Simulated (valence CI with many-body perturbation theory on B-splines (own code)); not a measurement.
Results of a calculation; reference values are marked as such.
# Level structure of No95+

Level of theory: valence CI with perturbative core correlation (CI+MBPT): five valence electrons over a frozen Dirac-Fock core [He], a basis of 9 s, 9 p, 8 d, 6 f, 3 g, 1 h functions for each j, with the one-electron correlation potential Σ1, the two-electron term Σ2, the three-electron term Σ3, Breit, model QED; selected CI, second order for the rest, scaled by the run's own slope (own B-spline code, finite nucleus).

The last digits are not significant, and no measured levels were compared; by estimate large intervals hold to a few tenths of a per cent, small ones and those within an open d or f shell to about a per cent. Among the levels kept, up to 1700 cm⁻¹ of a level comes from second order outside the variational space, and about a tenth of that is noise between levels of different J, which matters for small intervals.

Levels 1 to 38 of 38, with energies above the lowest level, (2s^2 2p1/2^2 2p3/2) J=3/2. "Leading %" is the weight of the configuration and term that name the level; weights of strongly mixed levels are sums over their largest components and can fall short, so below about 35 % the name and the second component can differ from the true leading terms, or belong to a minority configuration. In the jj column 3d3/2^4 stands for four electrons in 3d with j = 3/2.

```csv
No.,Configuration,Term,J,E (eV),Leading %,g,Second component,Leading jj
1,2s²2p³,²P°,3/2,0,50,1.267,28 % 2s²2p³ ²D°,2s^2 2p1/2^2 2p3/2 (100 %)
2,2s²2p³,⁴S°,3/2,6676,56,1.404,44 % 2s²2p³ ²D°,2s^2 2p1/2 2p3/2^2 (100 %)
3,2s²2p³,²D°,5/2,6693,100,1.122,,2s^2 2p1/2 2p3/2^2 (100 %)
4,2s²2p³,²P°,1/2,6789,100,0.556,,2s^2 2p1/2 2p3/2^2 (100 %)
5,2s2p⁴,⁴P,5/2,7265,68,1.394,32 % 2s2p⁴ ²D,2s 2p1/2^2 2p3/2^2 (100 %)
6,2s2p⁴,²S,1/2,7438,66,1.909,23 % 2s2p⁴ ⁴P,2s 2p1/2^2 2p3/2^2 (100 %)
7,2s2p⁴,²P,3/2,7440,54,1.137,34 % 2s2p⁴ ²D,2s 2p1/2^2 2p3/2^2 (100 %)
8,2s²2p³,²P°,3/2,13500,50,1.259,28 % 2s²2p³ ²D°,2s^2 2p3/2^3 (99 %)
9,2s2p⁴,⁴P,3/2,14001,87,1.565,9 % 2s2p⁴ ²D,2s 2p1/2 2p3/2^3 (100 %)
10,2s2p⁴,²D,5/2,14042,68,1.245,32 % 2s2p⁴ ⁴P,2s 2p1/2 2p3/2^3 (100 %)
11,2s2p⁴,²P,1/2,14167,66,1.299,34 % 2s2p⁴ ⁴P,2s 2p1/2 2p3/2^3 (100 %)
12,2s2p⁴,²D,3/2,14167,57,0.951,42 % 2s2p⁴ ²P,2s 2p1/2 2p3/2^3 (100 %)
13,2p⁵,²P°,3/2,14819,99,1.263,,2p1/2^2 2p3/2^3 (99 %)
14,2s²2p²3s,⁴P,1/2,16281,45,1.961,33 % 2s²2p²3s ²S,2s^2 2p1/2^2 3s (100 %)
15,2s²2p²3p,²P°,1/2,16460,48,0.620,37 % 2s²2p²3p ⁴D°,2s^2 2p1/2^2 3p1/2 (100 %)
16,2s²2p²3p,²P°,3/2,18445,36,1.304,19 % 2s²2p²3p ⁴D°,2s^2 2p1/2^2 3p3/2 (100 %)
17,2s²2p²3d,²D,3/2,18575,44,0.768,31 % 2s²2p²3d ⁴F,2s^2 2p1/2^2 3d3/2 (100 %)
18,2s²2p²3d,²D,5/2,19017,38,1.172,18 % 2s²2p²3d ⁴D,2s^2 2p1/2^2 3d5/2 (100 %)
19,2s2p⁴,⁴P,1/2,20905,43,1.873,34 % 2s2p⁴ ²S,2s 2p3/2^4 (100 %)
20,2p⁵,²P°,1/2,21558,100,0.556,,2p1/2 2p3/2^4 (100 %)
21,2s²2p²3s,⁴P,3/2,23000,88,1.623,9 % 2s²2p²3s ²P,2s^2 2p1/2 2p3/2 3s (100 %)
22,2s²2p²3s,²D,5/2,23014,66,1.262,34 % 2s²2p²3s ⁴P,2s^2 2p1/2 2p3/2 3s (100 %)
23,2s²2p²3s,²P,1/2,23015,67,1.265,33 % 2s²2p²3s ⁴P,2s^2 2p1/2 2p3/2 3s (100 %)
24,2s²2p²3s,²D,3/2,23027,64,0.903,35 % 2s²2p²3s ²P,2s^2 2p1/2 2p3/2 3s (100 %)
25,2s²2p²3p,⁴P°,1/2,23172,50,1.708,28 % 2s²2p²3p ⁴D°,2s^2 2p1/2 2p3/2 3p1/2 (100 %)
26,2s²2p²3p,⁴D°,3/2,23177,53,1.086,24 % 2s²2p²3p ²D°,2s^2 2p1/2 2p3/2 3p1/2 (100 %)
27,2s²2p²3p,²F°,5/2,23185,51,0.996,30 % 2s²2p²3p ²D°,2s^2 2p1/2 2p3/2 3p1/2 (100 %)
28,2s²2p²3p,²P°,3/2,23274,43,1.262,23 % 2s²2p²3p ²D°,2s^2 2p1/2 2p3/2 3p1/2 (99 %)
29,2s2p³3s,⁴P°,5/2,23529,50,1.536,23 % 2s2p³3s ⁶S°,2s 2p1/2^2 2p3/2 3s (100 %)
30,2s2p³3s,²P°,3/2,23579,36,1.365,22 % 2s2p³3s ⁴S°,2s 2p1/2^2 2p3/2 3s (99 %)
31,2s2p³3s,²P°,1/2,23685,44,0.810,29 % 2s2p³3s ⁴D°,2s 2p1/2^2 2p3/2 3s (100 %)
32,2s2p³3s,²P°,3/2,23704,41,1.344,20 % 2s2p³3s ⁴S°,2s 2p1/2^2 2p3/2 3s (100 %)
33,2s2p³3p,²D,5/2,23719,27,1.270,19 % 2s2p³3p ⁴D,2s 2p1/2^2 2p3/2 3p1/2 (100 %)
34,2s2p³3p,⁴P,3/2,23724,30,1.593,19 % 2s2p³3p ⁶P,2s 2p1/2^2 2p3/2 3p1/2 (100 %)
35,2s2p³3p,²P,1/2,23861,37,1.256,19 % 2s2p³3p ⁴P,2s 2p1/2^2 2p3/2 3p1/2 (100 %)
36,2s2p³3p,²D,3/2,23862,36,0.938,20 % 2s2p³3p ⁴F,2s 2p1/2^2 2p3/2 3p1/2 (100 %)
37,2s²2p²4s,⁴P,1/2,24062,45,1.976,33 % 2s²2p²4s ²S,2s^2 2p1/2^2 4s (100 %)
38,2s²2p²4p,²P°,1/2,24132,48,0.641,37 % 2s²2p²4p ⁴D°,2s^2 2p1/2^2 4p1/2 (100 %)
```

The ionisation energy to 2s²2p² ³P0 of the next ion comes out as 33196 eV (NIST: 33200 ± 400 eV (theoretical)). All 38 levels together are meant to be complete up to 24632 eV.

Timing: the calculation behind this took 24 s (wall time) on one thread of Arm Neoverse V1. The host was shared, so the time is rough.
